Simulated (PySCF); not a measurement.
**Heteronuclear NMR**

Geometry:
```tsv
atom	x (Å)	y (Å)	z (Å)
C1	-1.583	1.377	-0.948
P2	-1.109	0.789	0.743
Si3	-2.009	-1.270	0.712
C4	0.588	0.302	0.390
C5	1.502	0.660	-0.564
C6	2.701	-0.012	-0.227
C7	2.436	-0.713	0.906
O8	1.161	-0.526	1.292
H9	-1.116	2.343	-1.131
H10	-2.663	1.505	-0.974
H11	-1.278	0.671	-1.717
H12	-1.536	-1.967	1.904
H13	-1.649	-2.037	-0.488
H14	-3.462	-1.088	0.742
H15	1.341	1.310	-1.400
H16	3.629	0.026	-0.760
H17	3.040	-1.361	1.510
```

[PySCF 2.14: PBE0/pcSseg-1 with gauge-including orbitals; GFN2-xTB geometry; fast rotation and ring inversion assumed for equivalent nuclei; no relativistic terms; one computed conformer; in vacuum]

(1) What are the ³¹P shifts?

(2) Predict the ²⁹Si NMR data.

(3) What are the ¹⁷O shifts?

Answers

(1) 
| atoms | environment | σ (ppm) | δ (ppm) |
| --- | --- | --- | --- |
| P2 | phosphorus bonded to 2 C, Si | 457.4 | -108.8 |

Shieldings were converted by a linear fit to measured shifts: ³¹P (scatter 18.1 ppm rms vs H3PO4, solution or neat liquid). A few per cent of atoms miss by over 2 rms, more outside the fitted compound classes.

On a 400 MHz spectrometer ³¹P resonates near 161.9 MHz, so 1 ppm is 161.9 Hz.

(2) 
```tsv
atoms	environment	σ (ppm)	δ (ppm)
Si3	silicon bonded to P, 3 H	420.8	-65.9
```

Shieldings were converted by a linear fit to measured shifts: ²⁹Si (scatter 8.9 ppm rms, 25.8 ppm with the 6 outliers that the fit left out vs TMS, solution or neat liquid). A few per cent of atoms miss by over 2 rms, more outside the fitted compound classes.

On a 500 MHz spectrometer ²⁹Si resonates near 99.3 MHz, so 1 ppm is 99.3 Hz.

(3) 
```csv
atoms,environment,σ (ppm),δ (ppm)
O8,aromatic ring oxygen,24.9,244.0
```

Shieldings were converted by a linear fit to measured shifts: ¹⁷O: δ = 266.70 − 0.911σ (rms 10.7 ppm, 155 shifts, 12.2 ppm with the 3 outliers that the fit left out vs liquid water, solution or neat liquid). Occasional misses reach two or three times the rms, and more in compound classes unlike the fitted ones.

On a 600 MHz spectrometer ¹⁷O resonates near 81.3 MHz, so 1 ppm is 81.3 Hz.

Timing: the PBE0/pcSseg-1 NMR shielding run behind this (17 atoms in its input) needed 26 s (wall time) on one thread of Arm Neoverse V2, with a peak memory of 0.86 GiB. The host was shared, so the time is rough.
